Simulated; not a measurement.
The numbers below are computed, except where a source is named.
Species: neutral uranium. Configuration: [Rn] 5f3 6d1 7s2. Code: a radial shooting solver on a logarithmic mesh with Libxc functionals. Model: non-relativistic Kohn-Sham, LDA (Slater exchange, Perdew-Wang correlation), spin-polarised, spherical densities, point nucleus; open shells are filled with parallel spins first (spin-orbit coupling, left out, can overturn this in heavy ions); relativity is left out, which matters for an element this heavy.

Unscreened Slater integrals over Kohn-Sham orbitals (hartree). They are taken over the spin-up orbitals.

integral,value
"F0(7s,7s)",0.19743
"F0(7s,6d)",0.22968
"G2(7s,6d)",0.063334
"F0(7s,5f)",0.25319
"G3(7s,5f)",0.010705
"F0(7s,6p)",0.24550
"G1(7s,6p)",0.016161
"F0(6d,6d)",0.31203
"F2(6d,6d)",0.16163
"F4(6d,6d)",0.10639
"F0(6d,5f)",0.39201
"F2(6d,5f)",0.12456
"F4(6d,5f)",0.065427
"G1(6d,5f)",0.068542
"G3(6d,5f)",0.051962
"G5(6d,5f)",0.039304
"F0(6d,6p)",0.36762
"F2(6d,6p)",0.17418
"G1(6d,6p)",0.19617
"G3(6d,6p)",0.12197
"F0(5f,5f)",0.70091
"F2(5f,5f)",0.34837
"F4(5f,5f)",0.22692
"F6(5f,5f)",0.16632
"F0(5f,6p)",0.54214
"F2(5f,6p)",0.23420
"G2(5f,6p)",0.14645
"G4(5f,6p)",0.10944
"F0(6p,6p)",0.47528
"F2(6p,6p)",0.25974

Derived for the open shells (J is the average intra-shell exchange parameter used in DFT+U). 5f: F4/F2 = 0.651, F6/F2 = 0.477, J = (286 F2 + 195 F4 + 250 F6)/6435 = 0.02882 hartree. 6d: Racah B = F2/49 - 5 F4/441 = 0.002092 hartree, C = 35 F4/441 = 0.008443 hartree, C/B = 4.04, F4/F2 = 0.658, J = (F2 + F4)/14 = 0.01914 hartree.

Time and hardware: the calculation behind this took 0.36 s on one thread (processor not recorded).
